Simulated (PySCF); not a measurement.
A PySCF script (with the pyscf-properties extension) for the NMR shieldings of SMILES BNCBOC(C)C, C4H13B2NO, on a GFN2-xTB geometry:

```python
import basis_set_exchange as bse
import numpy as np
from pyscf import gto, dft
from pyscf.prop import nmr

atoms = """
B     3.556079    0.625384    0.726291
N     2.401061   -0.092539    0.541601
C     1.985292   -0.822189   -0.645356
B     0.437158   -0.667701   -1.002121
O    -0.350428   -0.132420   -0.082640
C    -1.749550    0.050680   -0.204257
C    -2.071631    1.519345    0.058872
C    -2.450820   -0.865040    0.797075
H     4.350283    0.672238   -0.136796
H     3.727200    1.171350    1.751042
H     1.687897   -0.129171    1.255356
H     2.193098   -1.895412   -0.503065
H     2.619842   -0.510573   -1.478106
H     0.020650   -1.054174   -2.041462
H    -2.063839   -0.218888   -1.224067
H    -1.749767    1.795015    1.059998
H    -1.551571    2.150212   -0.657584
H    -3.140924    1.688807   -0.031331
H    -2.185156   -1.901690    0.602774
H    -2.145328   -0.611160    1.809228
H    -3.528466   -0.755129    0.713482
"""
names = dict.fromkeys(["B", "N", "C", "O", "H"], "pcSseg-1")
basis = {el: gto.basis.parse(bse.get_basis(n, elements=[el], fmt="nwchem")) for el, n in names.items()}
mol = gto.M(atom=atoms, basis=basis, charge=0, verbose=0)
mf = dft.RKS(mol, xc="PBE0")
mf.grids.level = 2
mf.grids.alignment = dft.numint.BLKSIZE   # the property module wants whole blocks of grid points
mf.conv_tol = 1e-9
mf.kernel()

calc = nmr.RKS(mf)   # GIAO
C = mf.mo_coeff
Co = C[:, mf.mo_occ > 0]
resp = mf.gen_response(singlet=True, hermi=2)
def vind(x):   # induced exchange potential for any number of trial vectors
    d = np.einsum("pi,xij,qj->xpq", C, 2 * x.reshape(-1, C.shape[1], Co.shape[1]), Co, optimize=True)
    return np.einsum("xpq,pi,qj->xij", resp(d - d.transpose(0, 2, 1)), C, Co, optimize=True).ravel()
mo1, _ = nmr.rhf.solve_mo1(calc, with_cphf=vind)
sigma = calc.kernel(mo1)
for i, s in enumerate(sigma):   # ppm
    print("%2d %-2s %9.2f" % (i, mol.atom_pure_symbol(i), np.trace(s) / 3))
```

**Question.** What does it print?

**Answer.** 
```
 0 B      65.85
 1 N     127.65
 2 C     137.34
 3 B      54.60
 4 O      93.80
 5 C     106.91
 6 C     159.93
 7 C     158.87
 8 H      27.12
 9 H      27.23
10 H      26.38
11 H      28.44
12 H      28.29
13 H      26.31
14 H      27.22
15 H      30.12
16 H      30.19
17 H      30.56
18 H      30.28
19 H      30.15
20 H      30.51
```

These numbers come from an equivalent density-fitted implementation of the same equations, which agrees with the script to about 0.01 ppm for H and up to a few tenths of a ppm for heavy atoms, so last digits may differ.

Size and cost of the density-fitted run: 201 basis functions, 65 s wall time on 1 thread of an Arm Neoverse N1, shared host; peak memory 0.89 GiB.
